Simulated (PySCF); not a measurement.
Isomers of C11H12, one GFN2-xTB conformer each. Single-point energies are computed at PBE0/pcSseg-1 (PySCF, gas phase, no added dispersion term), electronic only.

**Question.** Rank them by PBE0/pcSseg-1 energy, lowest first (kcal/mol).
A. `[CH:1]#[C:2][c:3]1[c:4]([CH3:5])[cH:6][cH:7][cH:8][c:9]1[CH2:10][CH3:11]` with C8–C9–C10–C11 92°
B. `[CH2:1]=[C:2]([CH3:3])[C:4](=[CH2:5])[c:6]1[cH:7][cH:8][cH:9][cH:10][cH:11]1` with C1–C2–C4–C5 162°, C2–C4–C6–C7 127°
C. `[CH2:1]=[C:2]1[CH:3]=[CH:4][CH:5]=[C:6]([CH:7]2[CH2:8][CH2:9]2)[CH:10]=[CH:11]1` with C5–C6–C7–C8 -36°
D. `C#C[C@@]1(C#CC)[C@@H]2CC[C@H]1C2`
E. `[CH2:1]=[CH:2][C@@H:3]([CH3:4])[c:5]1[cH:6][cH:7][cH:8][c:9]2[c:10]1[CH2:11]2` with C1–C2–C3–C4 120°, C2–C3–C5–C6 153°
F. `[CH2:1]=[CH:2][C:3]1=[CH:4][C@@H:5]2[C:6]([C:7](=[CH2:8])[CH3:9])=[CH:10][C@H:11]12` with C1–C2–C3–C4 177°, C5–C6–C7–C8 -2°
G. `[CH2:1]=[CH:2]/[CH:3]=[CH:4]/[CH2:5][c:6]1[cH:7][cH:8][cH:9][cH:10][cH:11]1` with C1–C2–C3–C4 179°, C3–C4–C5–C6 -120°, C4–C5–C6–C7 -96°
H. `C=CC#C/C=C\C#CC(C)C`

**Answer.** B (0.0), G (0.5), A (12.1), C (34.5), E (50.0), F (67.3), H (79.5), D (82.6).

As drawn, the lowest has an aromatic ring and a C=C bond outside aromatic rings, which the highest lacks; the highest has a four-membered ring, a C≡C bond and a quaternary carbon, which the lowest lacks. Neighbours under 2.5 kcal/mol apart (C=C(C)C(=C)c1ccccc1 and C=C/C=C/Cc1ccccc1) can change places with a better method, another conformer or zero-point energy. GFN2-xTB itself gives, in the same order: 0.0, 2.3, 1.2, 24.8, 38.3, 53.5, 66.7, 47.6. Both levels put the same isomer lowest; measured from each level's own lowest isomer, the values differ by up to 35.0 kcal/mol (C#C[C@@]1(C#CC)[C@@H]2CC[C@H]1C2: 47.6 against 82.6).

**Question.** Which frontier levels, dipoles and rotational constants go with these structures?

**Answer.** 
```
                          SMILES  HOMO (eV, PBE0/pcSseg-1)  LUMO (eV)  dipole (D)       A, B, C (MHz)
             C=C(C)C(=C)c1ccccc1                     -6.53      -0.87        0.28  2458, 727.4, 634.1
               C=C/C=C/Cc1ccccc1                     -6.51      -0.76        0.29  2857, 471.7, 444.0
                C#Cc1c(C)cccc1CC                     -6.71      -0.89        0.17   1411, 1149, 674.5
           C=C1C=CC=C(C2CC2)C=C1                     -5.34      -1.76        1.52  2975, 645.0, 553.2
         C=C[C@@H](C)c1cccc2c1C2                     -6.81      -0.26        0.35  1936, 805.7, 679.4
C=CC1=C[C@@H]2C(C(=C)C)=C[C@H]12                     -6.29      -1.08        0.37  2651, 654.9, 591.0
             C=CC#C/C=C\C#CC(C)C                     -6.16      -1.76        1.13  1236, 667.2, 453.2
C#C[C@@]1(C#CC)[C@@H]2CC[C@H]1C2                     -7.09       0.87        1.01   1521, 1010, 699.3
```

Timing: 8 timed runs behind this (PBE0/pcSseg-1 NMR shielding; inputs of 23 atoms) took 48 s to 3.6 min of wall time each (median 80 s), on one thread of Arm Neoverse N1 or Intel Xeon at 2.5 GHz (where recorded). Some hosts were shared, so the times are rough.
